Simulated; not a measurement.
Mc I, 115 electrons, occupied as [Rn] 5f14 6d10 7s2 7p3 (a chosen configuration; the ground configuration is not known).

Calculated with a radial shooting solver on a logarithmic mesh with Libxc functionals: Dirac Kohn-Sham, revPBE, spin-unpolarised, spherical densities, finite nucleus; open shells fill j = l - 1/2 first; Fermi nuclear charge, rms radius 6.1 fm (estimated from 0.836 A^(1/3) + 0.57 fm).

Energy parts (eV):
total: -1387264.37
kinetic: 2045328.33
electron-nucleus: -3901717.56
Hartree: 489376.87
exchange-correlation: -20252.02

Orbitals (lengths in bohr, moments of r in powers of bohr; r(max) is where P^2 peaks):
\begin{tabular}{lrrrr}
orbital & occ. & eigenvalue (eV) & r(max) & <r^2> \\ \hline
1s1/2 & 2 & -205894.9 & 0.004891 & 0.0001280 \\
2s1/2 & 2 & -42398.35 & 0.03282 & 0.001805 \\
2p1/2 & 2 & -41454.10 & 0.02088 & 0.001141 \\
2p3/2 & 4 & -28806.17 & 0.03349 & 0.002288 \\
3s1/2 & 2 & -11433.83 & 0.09505 & 0.01203 \\
3p1/2 & 2 & -10942.18 & 0.08598 & 0.01041 \\
3p3/2 & 4 & -7869.820 & 0.1103 & 0.01638 \\
3d3/2 & 4 & -7071.915 & 0.08315 & 0.01195 \\
3d5/2 & 6 & -6566.089 & 0.08898 & 0.01344 \\
4s1/2 & 2 & -3311.982 & 0.2108 & 0.05408 \\
4p1/2 & 2 & -3064.261 & 0.2047 & 0.05209 \\
4p3/2 & 4 & -2181.158 & 0.2489 & 0.07591 \\
4d3/2 & 4 & -1790.597 & 0.2348 & 0.07168 \\
4d5/2 & 6 & -1652.434 & 0.2459 & 0.07834 \\
4f5/2 & 6 & -1141.013 & 0.2002 & 0.06643 \\
4f7/2 & 8 & -1100.005 & 0.2049 & 0.06932 \\
5s1/2 & 2 & -883.6588 & 0.4187 & 0.2072 \\
5p1/2 & 2 & -770.3211 & 0.4211 & 0.2133 \\
5p3/2 & 4 & -512.7632 & 0.5031 & 0.3062 \\
5d3/2 & 4 & -346.3228 & 0.5175 & 0.3412 \\
5d5/2 & 6 & -310.5821 & 0.5399 & 0.3729 \\
5f5/2 & 6 & -112.5122 & 0.5727 & 0.4891 \\
5f7/2 & 8 & -104.5785 & 0.5846 & 0.5124 \\
6s1/2 & 2 & -172.2666 & 0.8204 & 0.8333 \\
6p1/2 & 2 & -129.6103 & 0.8554 & 0.9355 \\
6p3/2 & 4 & -72.2388 & 1.045 & 1.447 \\
6d3/2 & 4 & -22.4750 & 1.219 & 2.323 \\
6d5/2 & 6 & -17.5965 & 1.291 & 2.690 \\
7s1/2 & 2 & -16.6560 & 1.825 & 4.899 \\
7p1/2 & 2 & -7.2970 & 2.106 & 7.497 \\
7p3/2 & 1 & -2.4716 & 2.957 & 17.72 \\
\end{tabular}

The highest occupied level is 7p3/2 at -2.472 eV. The electron density at the nucleus is 4.614e+07 e/bohr^3. Summed over all electrons, <r^2> = 92.46 bohr^2, which gives a Langevin (diamagnetic) susceptibility term of -73.2 x 10^-6 cm^3/mol.

Timing: the run behind this took 0.22 s (wall time) on one thread (processor not recorded).
